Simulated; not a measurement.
Cu(CNMe)H (C2H4CuN). Total charge 0; singlet. Geometry PBE0-D4/def2-SVP, basis def2-TZVP.

| run | HOMO (eV) | LUMO (eV) |
| --- | --- | --- |
| A | -4.90 | -1.77 |
| B | -5.96 | -0.91 |
| C | -6.08 | -0.80 |
| D | -5.08 | -1.67 |
| E | -4.97 | -1.86 |

Another isomer (singlet) lies 0.68 eV lower at PBE0-D4/def2-TZVP; other spin states weren't run for this one.

The runs used PBE, PBE0, r2SCAN, r2SCAN0, revPBE. Estimate which is which.

A revPBE (0 % exact exchange); B PBE0 (25 % exact exchange); C r2SCAN0 (25 % exact exchange); D r2SCAN (0 % exact exchange); E PBE (0 % exact exchange). Exact exchange lowers occupied and raises empty levels; among semilocal functionals meta-GGAs tend to open the gap a little, and such runs are hard to tell apart. The gap grows from 3.12 eV (PBE) to 5.28 eV (r2SCAN0).

Timing: 5 timed runs behind this (inputs of 8 atoms) took 3.8 to 9 s of wall time each (median 6 s), on 2 threads of Arm Neoverse N1. Of these: PBE0-D4/def2-TZVP single point, 6 s. The hosts were shared, so the times are rough. The program was a development build.
